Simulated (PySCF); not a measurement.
Precursor series Ti CH3-Br. All species are isolated molecules in the gas phase. One relaxed conformer stands for each flexible species; it need not be the lowest.

The numbers are results of PBE-D3(BJ)/def2-TZVP // PBE-D3(BJ)/def2-SVP in PySCF 2.14.0, not measurements. 

```tsv
species	HOMO–LUMO gap (eV)	coordination number	mean distance from the central atom to its bonded neighbours (Å)
0 of 4 CH3 replaced by Br ([Ti(CH3)4])	3.49	4	2.070
1 of 4 CH3 replaced by Br ([Ti(CH3)3(Br)])	3.30	4	2.133
2 of 4 CH3 replaced by Br ([Ti(CH3)2(Br)2])	3.21	4	2.197
3 of 4 CH3 replaced by Br	3.17	4	2.262
4 of 4 CH3 replaced by Br ([Ti(Br)4])	3.00	4	2.328
```
